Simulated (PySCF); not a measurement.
CH10N2Si3, SMILES C[Si@H]1N[Si@@H](N)[SiH2]1.

Coordinates come from a PBE0-D3(BJ)/def2-SVP optimisation. The structure was generated by enumeration; whether it is a known compound was not checked. The values are those of a single conformer.

Two levels are set side by side: TDA-PBE/def2-SVPD (PySCF) and TDA-ωB97X/def2-SVPD (PySCF). Vertical, same geometry. The lowest singlet is HOMO→LUMO 98 % with PBE and HOMO→LUMO 78 % with the other functional; states are paired by order. Differences are taken from unrounded values.

```json
[
 {"quantity": "lowest singlet excitation (eV)", "TDA-ωB97X": "5.50", "TDA-PBE": "4.69", "TDA-PBE minus TDA-ωB97X": "-0.81"},
 {"quantity": "lowest triplet excitation (TDA) (eV)", "TDA-ωB97X": "4.95", "TDA-PBE": "4.31", "TDA-PBE minus TDA-ωB97X": "-0.64"},
 {"quantity": "first bright state (f over 0.05) (eV)", "TDA-ωB97X": "6.15", "TDA-PBE": "5.17", "TDA-PBE minus TDA-ωB97X": "-0.98"},
 {"quantity": "its oscillator strength", "TDA-ωB97X": "0.16", "TDA-PBE": "0.05", "TDA-PBE minus TDA-ωB97X": "-0.11"}
]
```

A lower first singlet is the usual sign of a functional without exact exchange. Differences between two approximate levels are no errors against the true value.

Rough cost on one machine, each run with all the roots and properties that it gave: TDA-ωB97X against TDA-PBE about 4 times.
